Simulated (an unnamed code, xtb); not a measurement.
**Ranking isomers of CHS2Se−**

6 gas-phase structures of CHS2Se−, found in a search over its isomers (lower ones may exist). Each was relaxed with GFN2-xTB:

A. `S=CS[Se-]`, a singlet
B. `[Se-]C1SS1`, a singlet
C. `S=C([S-])[SeH]`, a singlet
D. `S=C(S)[Se-]`, a singlet
E. a singlet given by its coordinates
F. `S=C[Se][S-]`, a singlet

E (Å):

```xyz
5

C    -0.7687    1.5859   -0.3478
S    -0.1222   -0.0569    2.8514
S    -0.3776    0.2854    0.4366
Se   -1.2126    3.2698   -0.4367
H    -0.4530    1.2093    3.0544
```

Close contacts (Å): C1–S3 1.57, C1–Se4 1.74, S2–S3 2.45, S2–H5 1.32.

Task: Which do you expect lowest at r2SCAN-D4/def2-SVPD, and how would the others follow?

Result: Calculated order at r2SCAN-D4/def2-SVPD: A (0.000), D (0.128), C (0.212), F (0.269), E (0.981), B (1.198) eV.

Energies above the lowest of each column, in eV; the last columns are at PBE0-D3(BJ)/def2-SVPD geometries and were run for some of them only (a dash: not run or not comparable):

```
structure  GFN2-xTB  HF/STO-3G  r2SCAN-D4/def2-SVPD  PBE0-D3(BJ)/def2-SVPD  CCSD(T)/def2-SVPD + ΔMP2/def2-TZVPPD
        A     0.000      0.032                0.000                  0.000                                 0.000
        D     0.609      0.000                0.128                  0.125                                 0.141
        C     0.834      0.792                0.212                  0.168                                 0.199
        F     0.401      1.577                0.269                  0.272                                 0.285
        E     1.587      2.830                0.981                      –                                     –
        B     0.506      0.245                1.198                      –                                     –
```

CCSD(T)/def2-SVPD + ΔMP2/def2-TZVPPD puts A lowest of those it was run on; HF/STO-3G picks D. Some further structures that were screened fall inside this span and aren't listed. Flexible structures stand in one conformer each, not always the lowest. Frequencies (PBE0-D3(BJ)/def2-SVPD) were run for A, C, D, F alone. The ΔMP2 step shifts differences by up to 0.151 eV, which makes them less sure. Large T1 diagnostics make some coupled-cluster values less sure. ΔMP2 is the change of the MP2 energy from the smaller to the larger basis.

Over these structures GFN2-xTB departs from r2SCAN-D4/def2-SVPD by 0.378 eV on average once a common shift is removed. The r2SCAN-D4/def2-SVPD energy: about 2.5 s on a shared host (unnamed code, xtb 6.7.1).
